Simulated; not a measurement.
Task: Neutral plutonium is in [Rn] 5f(5/2: 6, 7/2: 0) 7s2. All-electron calculation, Dirac Kohn-Sham, BLYP, spin-unpolarised, spherical densities, finite nucleus; Fermi nuclear charge, rms radius of each element as measured or else 0.836 A^(1/3) + 0.57 fm. Program: a radial shooting solver on a logarithmic mesh with Libxc functionals. Sub-shells are occupied by j as written (lower j first in brackets). One electron is removed from 6p1/2, 6p3/2, 5f5/2, 7s1/2 in turn, with full relaxation. Which removal costs least, and what does each cost?

Result: 7s1/2 6.263 eV; 5f5/2 7.024 eV; 6p3/2 24.081 eV; 6p1/2 34.267 eV. The 7s1/2 electron leaves first.

Cost: 5 timed runs behind this took 0.15 to 2.7 s of wall time each (median 0.15 s), on one thread (processor not recorded).
